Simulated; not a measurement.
The gradient vanishes at this geometry of [NH4]+.

```xyz
5

N      0.0000     0.0000     0.0000
H      1.0423     0.0000     0.0000
H      0.0000     1.0423     0.0000
H     -1.0423     0.0000     0.0000
H      0.0000    -1.0423     0.0000
```
Charge +1, spin multiplicity 1.

### Question
Is this stationary point a minimum or a saddle point for frozen-core MP2/def2-TZVP, restricted? Give the evidence from the Hessian.

### Answer
Saddle of order 4, 2769i, 834i, 134i, 134i cm⁻¹. Vibrational wavenumbers (cm⁻¹): 2769i, 834i, 134i, 134i, 1670, 3038 (the lowest ones). The lowest imaginary mode moves mainly H2, H3, H4, H5. Stepping along it and relaxing lowers the energy by 116.1 kcal/mol: the bonds are kept, in a shape that is tetrahedral (that point against this one: sorted bond angles differing by up to 71°), and the point group is then Td (minimum). At the square-planar point the restricted determinant is stable, and the 2769i mode moves the hydrogens alternately above and below the plane.
